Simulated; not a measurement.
Spin polarisation of the 7s1 shell in the actinium ion Ac2+. Start: [Rn] 7s(up 0.5, down 0.5); electrons of 7s are moved from spin down to spin up, other shells keep equal spins. All-electron calculation, scalar-relativistic Kohn-Sham, LDA (Slater exchange, Perdew-Wang correlation), spin-polarised, spherical densities, point nucleus. Program: a radial shooting solver on a logarithmic mesh with Libxc functionals.

moment (Bohr magnetons),E - E(0) (eV),e(7s up) (eV),e(7s down) (eV),6p down minus up (eV),6s down minus up (eV),5d down minus up (eV)
0,0.000,-14.967,-14.967,0.000,0.000,0.000
0.25,-0.010,-15.048,-14.880,0.039,0.020,0.010
0.5,-0.042,-15.121,-14.781,0.079,0.039,0.019
0.75,-0.096,-15.189,-14.671,0.119,0.059,0.029
1,-0.172,-15.250,-14.544,0.159,0.079,0.038

At moment 1 the spin-polarisation energy is -0.172 eV and the 7s exchange splitting 0.706 eV, that is 0.706 eV per Bohr magneton; E = -I m^2/4 would give I = 0.687 eV.

Cost: 5 timed runs behind this took 0.26 to 0.27 s of wall time each (median 0.27 s), on one thread (processor not recorded).
